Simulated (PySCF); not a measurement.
The numbers are results of PBE-D3(BJ)/def2-TZVP // r2SCAN-D4/def2-TZVP run with PySCF 2.14.0, not measurements. All species are isolated molecules in the gas phase. One relaxed conformer stands for a flexible species; it need not be the lowest. Excitations are Tamm–Dancoff values on a coarser integration grid. The basis has no diffuse functions, so Rydberg states are missing or too high.

Reference species (SMILES): `[Al]([CH3])([CH3])[OH]` (C–Al–O–H torsion 2°) (neutral, multiplicity 1).

```json
{
  "S1–T1 gap (TDA)": "0.29 eV",
  "T1 excitation (TDA)": "5.42 eV",
  "S1 excitation (TDA)": "5.71 eV",
  "S1 oscillator strength": "0.000"
}
```

Changed species: `[CH3][Al]([CH3])[CH3]` (0 of 3 CH3 replaced by OH; the reference has 1 of 3 CH3 replaced by OH).

**Question.** Give the shifts of the S1–T1 gap (TDA), T1 excitation (TDA), S1 excitation (TDA) and S1 oscillator strength.

**Answer.** the S1–T1 gap (TDA) hardly moves; the T1 excitation (TDA) falls by 0.49 eV, to 4.93 eV; the S1 excitation (TDA) drops by 0.50 eV, to 5.21 eV; the S1 oscillator strength hardly moves.
